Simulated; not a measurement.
Po+, 83 electrons, occupied as [Hg] 6p3. Calculated with a radial shooting solver on a logarithmic mesh with Libxc functionals: non-relativistic Kohn-Sham, TPSS, spin-polarised, spherical densities, point nucleus; open shells are filled with parallel spins first (spin-orbit coupling, left out, can overturn this in heavy ions); meta-GGA in the generalised Kohn-Sham scheme; relativity is left out, which matters for an element this heavy.

Radial electron density D(r) = 4 pi r^2 rho(r):

```
   r/bohr * D(r) (the largest magnitude, 153, reaches the edge; | marks zero)
  0.00276 |        *
  0.00374 |             *
 0.005069 |                    *
  0.00687 |                            *
 0.009311 |                                   *
  0.01262 |                                      *
   0.0171 |                                     *
  0.02336 |                                   *
  0.03166 |                                       *
  0.04291 |                                                 *
  0.05816 |                                                      *
  0.07882 |                                               *
   0.1068 |                                              *
   0.1448 |                                                   *
   0.1962 |                                       *
   0.2681 |                               *
   0.3633 |                                    *
   0.4923 |                      *
   0.6673 |          *
   0.9043 |        *
    1.226 |    *
    1.661 | *
    2.251 |*
    3.075 |*
    4.168 *
    5.649 *
    7.656 *
```

D(r) has 4 maxima, at r = 0.0135, 0.0554, 0.141, 0.349 bohr, and minima at 0.0232, 0.0940, 0.253 bohr, inside which lie 1.92, 11.46, 30.67 electrons.

Timing: the calculation behind this took 0.2 s of wall time on one thread (processor not recorded).
